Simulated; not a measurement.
Program: an electronic-structure code.

Input:

```yaml
crystal:
  periodic: [false, false, false]
  atoms:
    - { symbol: Zr, position_ang: [-0.110554, 0.007421, -0.004534] }
    - { symbol: O, position_ang: [-0.290779, 0.007929, 1.931273] }
    - { symbol: H, position_ang: [-0.656493, -0.408152, 2.718611] }
    - { symbol: F, position_ang: [1.697798, -0.127642, -0.590814] }
    - { symbol: Cl, position_ang: [-1.404232, 1.673433, -1.083009] }
    - { symbol: F, position_ang: [-0.896461, -1.63714, -0.537007] }
    - { symbol: Br, position_ang: [1.406395, 2.740103, 1.459308] }
    - { symbol: H, position_ang: [0.753425, 1.766048, 2.293973] }
basis:
  gaussian: { orbitals: def2-SVP }
hamiltonian:
  xc: b3lyp
  dispersion: d4
neb:
  order_check: false
  images: 9
  f_tol: 0.2
  max_iterations: 8
  final_atoms:
    - { symbol: Zr, position_ang: [0.4130386, 0.31865967, -0.04579726] }
    - { symbol: O, position_ang: [-0.53457259, 0.39675046, 2.12142817] }
    - { symbol: H, position_ang: [-1.44318989, 0.73010404, 2.18524266] }
    - { symbol: F, position_ang: [1.14171216, 0.42651645, -1.79436249] }
    - { symbol: Cl, position_ang: [-1.75305663, 1.22051123, -0.51336433] }
    - { symbol: F, position_ang: [0.48170828, -1.55686181, 0.23481699] }
    - { symbol: Br, position_ang: [2.20404056, 1.67117266, 1.17710693] }
    - { symbol: H, position_ang: [-0.01058149, 0.81514729, 2.82273031] }
  initial_path:
    images:
      - { positions_ang: [[-0.110554, 0.007421, -0.004534], [-0.290779, 0.007929, 1.931273], [-0.656493, -0.408152, 2.718611], [1.697798, -0.127642, -0.590814], [-1.404232, 1.673433, -1.083009], [-0.896461, -1.63714, -0.537007], [1.406395, 2.740103, 1.459308], [0.753425, 1.766048, 2.293973]] }
      - { positions_ang: [[-0.08702964, 0.00257303, -0.00149709], [-0.23093449, 0.01302465, 2.03104418], [-0.70450743, -0.3774136, 2.72964721], [1.73295538, -0.1026485, -0.6026805], [-1.36555671, 1.73948692, -1.04040359], [-0.89750839, -1.64162691, -0.55244016], [1.34372806, 2.71890689, 1.3476876], [0.70795223, 1.66969752, 2.27644335]] }
      - { positions_ang: [[-0.06350528, -0.00227494, 0.00153983], [-0.17108998, 0.0181203, 2.13081537], [-0.75252186, -0.34667519, 2.74068342], [1.76811276, -0.07765501, -0.61454701], [-1.32688142, 1.80554085, -0.99779818], [-0.89855577, -1.64611382, -0.56787332], [1.28106111, 2.69771078, 1.2360672], [0.66247945, 1.57334704, 2.2589137]] }
      - { positions_ang: [[-0.03998092, -0.00712291, 0.00457674], [-0.11124548, 0.02321594, 2.23058655], [-0.8005363, -0.31593679, 2.75171962], [1.80327013, -0.05266151, -0.62641351], [-1.28820613, 1.87159477, -0.95519277], [-0.89960316, -1.65060074, -0.58330648], [1.21839417, 2.67651466, 1.1244468], [0.61700668, 1.47699656, 2.24138405]] }
      - { positions_ang: [[-0.01645656, -0.01197087, 0.00761366], [-0.05140097, 0.02831159, 2.33035773], [-0.84855073, -0.28519838, 2.76275583], [1.83842751, -0.02766802, -0.63828002], [-1.24953084, 1.9376487, -0.91258737], [-0.90065055, -1.65508765, -0.59873963], [1.15572723, 2.65531855, 1.0128264], [0.5715339, 1.38064608, 2.2238544]] }
      - { positions_ang: [[0.0070678, -0.01681884, 0.01065057], [0.00844354, 0.03340724, 2.43012891], [-0.89656516, -0.25445998, 2.77379204], [1.87358489, -0.00267452, -0.65014652], [-1.21085555, 2.00370262, -0.86998196], [-0.90169793, -1.65957456, -0.61417279], [1.09306029, 2.63412244, 0.901206], [0.52606113, 1.2842956, 2.20632475]] }
      - { positions_ang: [[0.08826196, 0.05027686, -0.000639], [-0.10015969, 0.10607588, 2.36838876], [-1.00589011, -0.05754717, 2.65608217], [1.72721034, 0.08316367, -0.87898971], [-1.31929577, 1.84706435, -0.79865843], [-0.62501669, -1.63903201, -0.44437484], [1.31525634, 2.44153248, 0.95638619], [0.41873261, 1.19046594, 2.32960586]] }
      - { positions_ang: [[0.16945612, 0.11737256, -0.01192856], [-0.20876291, 0.17874453, 2.30664861], [-1.11521505, 0.13936563, 2.53837229], [1.5808358, 0.16900187, -1.10783291], [-1.42773598, 1.69042607, -0.7273349], [-0.34833545, -1.61848946, -0.27457688], [1.5374524, 2.24894253, 1.01156637], [0.31140408, 1.09663628, 2.45288698]] }
      - { positions_ang: [[0.25065028, 0.18446827, -0.02321813], [-0.31736614, 0.25141317, 2.24490846], [-1.22454, 0.33627843, 2.42066241], [1.43446125, 0.25484006, -1.3366761], [-1.5361762, 1.53378779, -0.65601138], [-0.0716542, -1.59794691, -0.10477892], [1.75964845, 2.05635257, 1.06674656], [0.20407556, 1.00280662, 2.57616809]] }
      - { positions_ang: [[0.33184444, 0.25156397, -0.03450769], [-0.42596937, 0.32408181, 2.18316831], [-1.33386494, 0.53319124, 2.30295254], [1.28808671, 0.34067826, -1.56551929], [-1.64461642, 1.37714951, -0.58468785], [0.20502704, -1.57740436, 0.06501904], [1.98184451, 1.86376261, 1.12192675], [0.09674703, 0.90897696, 2.6994492]] }
      - { positions_ang: [[0.4130386, 0.31865967, -0.04579726], [-0.53457259, 0.39675046, 2.12142817], [-1.44318989, 0.73010404, 2.18524266], [1.14171216, 0.42651645, -1.79436249], [-1.75305663, 1.22051123, -0.51336433], [0.48170828, -1.55686181, 0.23481699], [2.20404056, 1.67117266, 1.17710693], [-0.01058149, 0.81514729, 2.82273031]] }
  n_images: 5
```

Launched with:

```bash
$ dft run input.yaml --threads 4 --pin off --max-ram 5120MiB --backend cpu --events-out ev --progress --plain --runs-dir out
```

Q: What happens when this is run?

A: The program refused the input.

```
Error: YAML parse error: error: line 44 column 3: unknown field `n_images`, expected one of images, spring, climbing, order_check, relax_end_points, f_tol, exx_force_gate, max_iterations, max_displacement, density_extrapolation, optimiser, initial_path, freeze_fraction, magnetization_jump, magnetization_bend, levels_near_fermi, parallel_images, constraints, final_atoms
  --> <input>:44:3
   |
42 |       - { positions_ang: [[0.33184444, 0.25156397, -0.03450769], [-…
43 |       - { positions_ang: [[0.4130386, 0.31865967, -0.04579726], [-0…
44 |   n_images: 5
   |   ^ unknown field `n_images`, expected one of images, spring, climbing, order_check, relax_end_points, f_tol, exx_force_gate, max_iterations, max_displacement, density_extrapolation, optimiser, initial_path, freeze_fraction, magnetization_jump, magnetization_bend, levels_near_fermi, parallel_images, constraints, final_atoms
```

The B3LYP-D4/def2-SVP path search behind this (8 atoms in its input) lasted 0.03 s of wall time on 4 threads of Arm Neoverse V1. The host was shared with other jobs. The program was a development build.
